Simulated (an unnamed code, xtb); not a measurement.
One start, two levels: O4W, start arrangement: zigzag chain, atoms in the order O-O-W-O-O.

```xyz
5

O     -0.9507    -2.3209    -1.9200
O     -0.5134    -0.6297    -1.4471
W      0.0190    -0.2654     0.2436
O      0.4563     1.4257     0.7164
O      0.9887     1.7901     2.4071
```
Charge 0, spin multiplicity 1.

With GFN2-xTB (xtb) the first stationary point (minimum) lies 768.0 kJ/mol below the start; the atoms rearrange to a network that is planar, 6 bonds (4 O with 2 neighbours, 1 W with 4 neighbours); point group C2v.

What does PBE0-D3(BJ)/def2-TZVP with def2 ECPs, restricted (unnamed code) give from the same start?

The same connectivity: the first stationary point (minimum) lies 746.5 kJ/mol below the start; the atoms rearrange to a network that is planar, 6 bonds (4 O with 2 neighbours, 1 W with 4 neighbours); point group C2v.
Distances (Å): O1–O2 1.449, O1–W3 1.891, O2–W3 1.850, W3–O4 1.850, W3–O5 1.891, O4–O5 1.449; angles (°): O2–O1–W3 65.7, O1–O2–W3 68.7, O1–W3–O2 45.5, O1–W3–O4 139.5, O1–W3–O5 174.9, O2–W3–O4 94.0, O2–W3–O5 139.5, O4–W3–O5 45.5, W3–O4–O5 68.7, W3–O5–O4 65.7. Spin–orbit coupling is left out, which matters for heavy atoms. The multiplicity was held at 1; other spin states were not compared, and one may lie lower.
PBE0-D3(BJ): Another start of this set ends 444.3 kJ/mol lower at this level (three-dimensional, 5 bonds (2 O with 1 neighbour, 2 O with 2 neighbours, 1 W with 4 neighbours); C2v). Bonds are judged by distance (1.2 times the sum of covalent radii, 1.32 for bridging hydrogen, 1.5 where pieces are held stiffly; atoms across a flat four-ring of two O, N, S or halogen bridges, and doubly bridged s-block atoms, are not joined).
